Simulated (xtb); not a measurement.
xtb input:

```bash
xtb mol.xyz --gfn 2 --ohess tight --chrg 1 --uhf 1
```
mol.xyz:
```
3

Zn    -0.02528615     0.00891678    -0.00585217
F     -0.21993832     1.21790247    -1.14179028
F      0.18938127    -1.24045556     1.06742786
```

Task: What final total energy does it print?

Result: -9.34353 Eh (GFN2-xTB).
